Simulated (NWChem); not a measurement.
```csv
,SMILES,formula,geometry optimised at
A,[OH][Bi]([F])[F],BiHOF2,PBE-D3(BJ)/def2-SVP
B,[NH2][Zn][I],ZnNH2I,PBE0/def2-SVP
C,[ZnH][SeH],ZnH2Se,PBE-D3(BJ)/def2-SVP
D,[Cl][PbH],"PbHCl, singlet",PBE0/def2-SVP
```

Problem. Rank by static isotropic polarisability, lowest first, as NWChem gives it at LDA (Slater exchange, VWN5)/def2-SVPD; def2 core potentials past Kr. Flexible species stand in one conformer each, which need not be the lowest.

Solution. A (48.6 bohr³), C (60.5 bohr³), D (63.0 bohr³), B (73.1 bohr³)
